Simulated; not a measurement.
AlH2(iPr) (C₃H₉Al). The state is a singlet with charge 0. Geometry r2SCAN-D4/def2-SVP, basis def2-TZVP.

```csv
run,HOMO (eV),LUMO (eV)
A,-6.21,-1.80
B,-5.95,-2.03
C,-7.01,-1.60
D,-9.39,0.17
E,-6.79,-1.74
F,-8.54,-0.48
```

B3LYP takes the VWN-RPA correlation. HSE06 is defined as in plane-wave codes, on full-range PBE exchange.

Q: The runs used B3LYP, CAM-B3LYP, HSE06, r2SCAN, revPBE, ωB97M-V. Estimate which is which.

A: A r2SCAN (0 % exact exchange); B revPBE (0 % exact exchange); C B3LYP (20 % exact exchange); D ωB97M-V (range-separated); E HSE06 (range-separated); F CAM-B3LYP (range-separated). Exact exchange lowers occupied and raises empty levels; among semilocal functionals meta-GGAs tend to open the gap a little, and such runs are hard to tell apart. The gap grows from 3.92 eV (revPBE) to 9.56 eV (ωB97M-V).

Cost: 6 timed runs behind this (inputs of 13 atoms) needed 0.8 to 2.7 s of wall time each (median 1.1 s), on 4 threads of Intel Xeon 6975P-C. The hosts were shared, and the program was a development build.
